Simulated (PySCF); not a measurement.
Two species compared at the same levels of theory.

First species: C₄H₉FSi.
Geometry (GFN2-xTB, Å), atoms numbered from 1 in this order:
```
atom  x, y, z in Å
F1     0.8482    0.2987   -1.8516
C2     0.3889    0.1152   -0.5453
Si3    1.8793    0.3208    0.6385
C4    -0.8600    0.9523   -0.2323
C5    -1.5459   -0.3202    0.2840
C6    -0.4502   -1.1610   -0.3861
H7     2.8662   -0.6980    0.2892
H8     1.3762    0.1253    1.9999
H9     2.3964    1.6752    0.4596
H10   -0.7333    1.7680    0.4769
H11   -1.3180    1.3376   -1.1416
H12   -1.5224   -0.3948    1.3695
H13   -2.5630   -0.4921   -0.0619
H14   -0.7557   -1.5565   -1.3533
H15   -0.0112   -1.9624    0.2052
```

Second species: C2H4FNS.
Cartesian coordinates in Å at the GFN2-xTB level; atoms count from 1:
```
atom  x, y, z in Å
N1     1.3087   -0.2674   -0.2044
C2     0.2845    0.3954    0.3387
S3     0.4728    1.6315    1.3933
C4    -1.0976   -0.0429   -0.0632
F5    -1.0634   -1.0920   -0.9474
H6     1.1540   -1.0258   -0.8503
H7     2.2481   -0.0029    0.0419
H8    -1.6627   -0.3707    0.8153
H9    -1.6308    0.7808   -0.5492
```

Levels: PBE0/def2-SVPD for dipole moment, HOMO energy, LUMO energy, HOMO–LUMO gap, static isotropic polarisability and electronic spatial extent ⟨r²⟩ about the centre of nuclear charge; TDDFT PBE0/def2-SVPD for lowest singlet excitation; TDA PBE0/def2-SVPD for lowest triplet excitation (Tamm–Dancoff); GFN2-xTB for rotational constant A and rotational constant C. Geometries: GFN2-xTB. All species are isolated and taken at one optimised geometry, non-relativistic unless stated. Electronic properties by PySCF.

The conformers computed, where there is a choice (atom-mapped SMILES and torsion angles):
- `[NH2:1][C:2](=[S:3])[CH2:4][F:5]`: N1–C2–C4–F5 0°, H–N1–C2–S3 180°, H–N1–C2–S3 0°

Values for the first species:

* Dipole moment: 1.78 D
* HOMO energy: -7.87 eV
* LUMO energy: 0.38 eV
* HOMO–LUMO gap: 8.25 eV
* Lowest singlet excitation: 7.09 eV
* Lowest triplet excitation (Tamm–Dancoff): 6.62 eV
* Static isotropic polarisability: 72.9 au
* Electronic spatial extent ⟨r²⟩ about the centre of nuclear charge: 733 bohr²
* Rotational constant A: 3.972 GHz
* Rotational constant C: 1.951 GHz

Question: Estimate the same properties for the second species, and the change in each.

Answer: 
```json
{"property": "dipole moment", "first": "1.78 D", "second": "2.90 D", "second less first": "+1.12 D"}
{"property": "HOMO energy", "first": "-7.87 eV", "second": "-6.51 eV", "second less first": "+1.36 eV"}
{"property": "LUMO energy", "first": "0.38 eV", "second": "-1.26 eV", "second less first": "-1.64 eV"}
{"property": "HOMO–LUMO gap", "first": "8.25 eV", "second": "5.25 eV", "second less first": "-3.00 eV"}
{"property": "lowest singlet excitation", "first": "7.09 eV", "second": "3.54 eV", "second less first": "-3.55 eV"}
{"property": "lowest triplet excitation (Tamm–Dancoff)", "first": "6.62 eV", "second": "3.21 eV", "second less first": "-3.41 eV"}
{"property": "static isotropic polarisability", "first": "72.9 au", "second": "58.3 au", "second less first": "-14.6 au"}
{"property": "electronic spatial extent ⟨r²⟩ about the centre of nuclear charge", "first": "733 bohr²", "second": "563 bohr²", "second less first": "-170 bohr²"}
{"property": "rotational constant A", "first": "3.972 GHz", "second": "8.884 GHz", "second less first": "+4.912 GHz"}
{"property": "rotational constant C", "first": "1.951 GHz", "second": "1.978 GHz", "second less first": "+0.027 GHz"}
```

On the first: The 6 singlets span 7.09 to 7.98 eV, and their oscillator strengths add up to 0.29. The principal polarisabilities are 67.8, 69.7 and 81.3 au; their mean is the isotropic value.

On the second: S1 lies 1.71 eV below the HOMO–LUMO gap; its leading configuration is HOMO→LUMO, weight 1.00. The principal polarisabilities are 41.8, 58.5 and 74.7 au; their mean is the isotropic value.

Of two timed runs behind this (TDDFT PBE0/def2-SVPD; inputs of 9 to 15 atoms), the shorter took 12 s of wall time and the longer 22 s, on one thread of Arm Neoverse V1 or Arm Neoverse V2. The hosts were shared with other jobs.
